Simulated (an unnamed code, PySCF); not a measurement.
Pt(C2H4)2 in two programs

Pt(C2H4)2 (singlet), relaxed with PySCF 2.14.0, RKS BP86, Pt def2-SVP with ECP60, C def2-SVP, H def2-SVP; non-relativistic Hamiltonian with scalar-relativistic core potentials where named; density fitting; no spin-orbit coupling:

```xyz
13

Pt    0.0000    0.0000    0.0000
C     0.4988    0.4988    2.0258
C    -0.4988   -0.4988    2.0258
H     0.2397    1.5577    2.2023
H     1.5577    0.2397    2.2023
H    -1.5577   -0.2397    2.2023
H    -0.2397   -1.5577    2.2023
C     0.4988   -0.4988   -2.0258
C    -0.4988    0.4988   -2.0258
H     0.2397   -1.5577   -2.2023
H     1.5577   -0.2397   -2.2023
H    -1.5577    0.2397   -2.2023
H    -0.2397    1.5577   -2.2023
```

There the HOMO–LUMO gap is 3.56 eV. 

The same geometry by the unnamed code (PBE, PAW, a periodic box with 9 Å of vacuum):

```csv
spin-orbit coupling,gap (eV),largest force component (eV/Å)
without,3.48,0.39
```

(1) What does the run with spin-orbit coupling give?

The spin-orbit runs use fully relativistic datasets of their own, so changes of a few hundredths of an eV needn't come from the coupling.

The two programs differ in functional, so their gaps don't test each other.

Results:

(1) gap (eV): 2.95, largest force component (eV/Å): 0.39. It took 34 s on 2 threads of Intel(R) Xeon(R) Platinum 8375C CPU @ 2.90GHz (Ice Lake), with other jobs on the host, peak memory 2.7 GiB.
